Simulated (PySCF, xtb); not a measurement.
In(H)3(NH3) (H₆InN), SMILES N.[InH3] (of its parts, which are bonded in the computed structure), neutral, multiplicity 1.

xtb with GFN2-xTB at its own geometry gives an orbital gap of 6.51 eV and a dipole moment of 5.60 D.

Geometry optimised at PBE0-D3(BJ)/def2-TZVP. The def2 effective core potentials stand for the cores of In; spin–orbit coupling is left out.

Problem. What does PBE/def2-TZVPD in PySCF give? (Estimate from the structure and the level; the computed values follow.)

Solution. gap 4.64 eV (levels -6.14 and -1.50 eV), dipole 4.65 D.
